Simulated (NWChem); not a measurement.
```csv
,SMILES,formula,geometry optimised at
A,Sc1ccco1,C4H4OS,B3LYP/6-31G* (spherical d)
B,F[SiH2][SiH2][SiH3],Si3H7F,PBE0/def2-SVP
C,[Ge]([SiH3])[NH2],"GeSiNH5, singlet",PBE0/def2-SVP
D,C1(Cl)=C(CC1)F,C4H4ClF,PBE-D3(BJ)/def2-SVP
```

Problem. Rank by dipole moment, lowest first, as NWChem gives it at RPBE/def2-SVP. Flexible species stand in one conformer each, which need not be the lowest.

Solution. B (1.14 D), A (1.40 D), D (1.85 D), C (2.26 D)
